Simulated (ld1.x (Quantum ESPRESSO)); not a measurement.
## Pseudopotential generation for tungsten (W): PAW, PBEsol, scalar-relativistic.

tungsten (W), PAW, made with ld1.x (Quantum ESPRESSO) 7.5 (PBEsol, scalar-relativistic). Core [Kr] 4d10 4f14, reference 5s2 5p6 5d4 6s0 6p0 (charge +2). Waves: 5s (bound): rcut 1.65, rcutus 1.90 bohr; 6s (bound, empty): rcut 1.65, rcutus 1.90 bohr; 5p (bound): rcut 0.40, rcutus 0.50 bohr; 6p (bound, empty): rcut 0.40, rcutus 0.50 bohr; 5d (bound): rcut 1.50, rcutus 1.95 bohr; 5d channel at -0.95 Ry: rcut 1.50, rcutus 1.95 bohr. Local part: all-electron potential smoothed inside 1.35 bohr (lloc = -2). Core correction: a·sin(br)/r model core, default radius (ld1.x builds one for every PAW set, though the input has nlcc=.false.). Augmentation charge: BESSEL, radius 0.30 bohr.

**Question.** Does the generator finish with these settings?

**Answer.** No. ld1.x (Quantum ESPRESSO) 7.5 stopped with "new_paw_hamiltonian: negative rho": the spherical valence density built from the smooth waves and the augmentation charge turned negative at some radius. The 5p radius of 0.50 bohr lies inside the outermost node of the all-electron wave at 0.57 bohr.

The run behind this lasted 0.21 s of wall time on one thread (processor not recorded).
